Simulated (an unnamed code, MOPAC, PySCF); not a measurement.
H2O (SMILES O) and CHF3 (SMILES FC(F)F) are pulled apart as rigid monomers along the line of their centres of mass, from the B3LYP-D3(BJ)/def2-TZVP minimum. Starting geometry (charge 0, multiplicity 1):
```tsv
atom	x (Å)	y (Å)	z (Å)
O	0.2083	-0.0571	0.0333
H	0.3308	0.7735	-0.4386
H	0.6940	-0.7178	-0.4716
F	0.6161	1.1412	3.6673
C	0.2246	-0.0891	3.2898
F	-0.8986	-0.3928	3.9617
F	1.1799	-0.9607	3.6601
H	0.0644	-0.1280	2.2133
```

Interaction energies with rigid monomers; basis-set methods are counterpoise corrected unless marked otherwise.

Frozen-core correlation. Rows in 3-21G, 6-31G* carry no dispersion term and start afresh at each structure (6-31G* with six Cartesian d functions). The state that PM3 reach isn't checked.

Codes used: unnamed code (Gaussian basis) for Hartree–Fock, density functionals and correlated methods; MOPAC for PM3 (differences of heats of formation); PySCF for 3-21G rows, 6-31G* rows, the dispersion terms.

| O1···H8 (Å) | PM3 (kcal/mol) | HF/3-21G (no counterpoise) (kcal/mol) | PBE-D3(BJ)/def2-TZVPPD (kcal/mol) | M06-2X/6-31G* (no counterpoise) (kcal/mol) | CCSD/aug-cc-pVDZ (kcal/mol) |
|---|---|---|---|---|---|
| 1.97 | -2.69 | -9.11 | -2.75 | -4.37 | -2.05 |
| 2.19 | -1.87 | -8.85 | ___ | -4.81 | -3.08 |
| 2.51 | -1.91 | -7.14 | -3.14 | -4.12 | -3.02 |
| 3.06 | -1.28 | -3.75 | -2.08 | -2.71 | ___ |
| 3.93 | -0.71 | -1.49 | -1.00 | -1.14 | -1.05 |

### Question
Fill in the missing entries.

### Answer

- 2.19, PBE-D3(BJ)/def2-TZVPPD (kcal/mol): -3.43
- 3.06, CCSD/aug-cc-pVDZ (kcal/mol): -2.07

The unnamed code is a first-principles code.
